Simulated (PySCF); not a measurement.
Compound: C₃H₁₁B₃.
SMILES with atom numbers: `[BH2:1][CH2:2][BH:3][B:4]([CH3:5])[CH3:6]` (hydrogens: H7, H8 on B1; H9, H10 on C2; H11 on B3; H12, H13, H14 on C5; H15, H16, H17 on C6)

Cartesian coordinates in Å at the PBE0-D3(BJ)/def2-SVP level; atoms count from 1:
```
atom  x, y, z in Å
B1     2.623   -0.682   -1.312
C2     1.362    0.191   -1.490
B3     0.819    0.466   -0.034
B4    -0.783    0.229    0.402
C5    -1.846    1.391    0.334
C6    -1.252   -1.196    0.888
H7     2.612   -1.866   -1.569
H8     3.632   -0.197   -0.853
H9     0.603   -0.154   -2.204
H10    1.699    1.226   -1.720
H11    1.626    0.868    0.786
H12   -2.882    1.036    0.211
H13   -1.800    1.866    1.334
H14   -1.639    2.189   -0.395
H15   -1.633   -1.688   -0.030
H16   -0.471   -1.856    1.293
H17   -2.103   -1.158    1.587
```

The closed-shell ground state was solved at several levels (PySCF, density fitting, gas phase, non-relativistic).

```json
{"level": "PBE0/6-31G", "basis functions": "76", "total energy (Eh)": "-195.1449", "HOMO (eV)": "-7.17", "LUMO (eV)": "-1.28", "gap (eV)": "5.89", "dipole (D)": "1.34"}
{"level": "mPW1PW91/pcSseg-1", "basis functions": "157", "total energy (Eh)": "-195.3816", "HOMO (eV)": "-7.44", "LUMO (eV)": "-1.59", "gap (eV)": "5.85", "dipole (D)": "1.20"}
{"level": "B97-D/pcSseg-1", "basis functions": "157", "total energy (Eh)": "-195.2802", "HOMO (eV)": "-6.15", "LUMO (eV)": "-2.36", "gap (eV)": "3.79", "dipole (D)": "1.32"}
{"level": "BLYP/pcSseg-1", "basis functions": "157", "total energy (Eh)": "-195.2994", "HOMO (eV)": "-6.07", "LUMO (eV)": "-2.40", "gap (eV)": "3.67", "dipole (D)": "1.34"}
{"level": "wB97X-D/pcSseg-1", "basis functions": "157", "total energy (Eh)": "-195.3705", "HOMO (eV)": "-9.29", "LUMO (eV)": "0.28", "gap (eV)": "9.57", "dipole (D)": "1.11"}
{"level": "BP86/pcSseg-1", "basis functions": "157", "total energy (Eh)": "-195.4109", "HOMO (eV)": "-6.26", "LUMO (eV)": "-2.63", "gap (eV)": "3.63", "dipole (D)": "1.38"}
{"level": "PBE0/6-31G*", "basis functions": "106", "total energy (Eh)": "-195.1803", "HOMO (eV)": "-7.14", "LUMO (eV)": "-1.26", "gap (eV)": "5.88", "dipole (D)": "1.33"}
{"level": "HF/pcSseg-1", "basis functions": "157", "total energy (Eh)": "-193.9941", "HOMO (eV)": "-10.46", "LUMO (eV)": "1.97", "gap (eV)": "12.43", "dipole (D)": "0.90"}
```

Problem. Estimate the row for LDA/pcSseg-1, a basis of 157 functions; the other rows only guide the guess.

Solution. Total energy -193.3944 Eh, HOMO -6.23 eV, LUMO -2.85 eV, gap 3.38 eV, dipole 1.47 D.

Problem. Over all these levels, which gives the widest orbital gap and which the narrowest?

Solution. HF/pcSseg-1 (Hartree–Fock, all exact exchange) has the widest, 12.43 eV, and LDA/pcSseg-1 (LDA) the narrowest, 3.38 eV. The two share the basis. From the narrowest to the widest the HOMO moves by -4.23 eV and the LUMO by +4.82 eV.

Problem. In the pcSseg-1 basis, how does the gap go with the fixed share of exact exchange?

Solution. LDA (0 %) 3.38 eV; BP86 (0 %) 3.63 eV; BLYP (0 %) 3.67 eV; B97-D (0 %) 3.79 eV; mPW1PW91 (25 %) 5.85 eV; HF (100 %) 12.43 eV. Each rise in the share widens the gap here.

Problem. How far do the dipole and the HOMO energy spread over the levels?

Solution. The dipole runs from 0.90 to 1.47 D (mean 1.26 D) and the HOMO from -10.46 to -6.07 eV.

One conformer stands for the species.

The pairwise dispersion term of B97-D and wB97X-D wasn't added to the energies; at a given geometry it leaves orbitals and properties as they are.

Timing: 9 timed runs behind this (inputs of 17 atoms) took 5.2 to 30 s of wall time each (median 15 s), on one thread (processor not recorded). Of these: HF/pcSseg-1 NMR shielding, 5.2 s; PBE0/6-31G* NMR shielding, 9.2 s; mPW1PW91/pcSseg-1 NMR shielding, 12 s; BLYP/pcSseg-1 NMR shielding, 18 s; B97-D/pcSseg-1 NMR shielding, 19 s; wB97X-D/pcSseg-1 NMR shielding, 30 s. Each time covers all that its run computed.
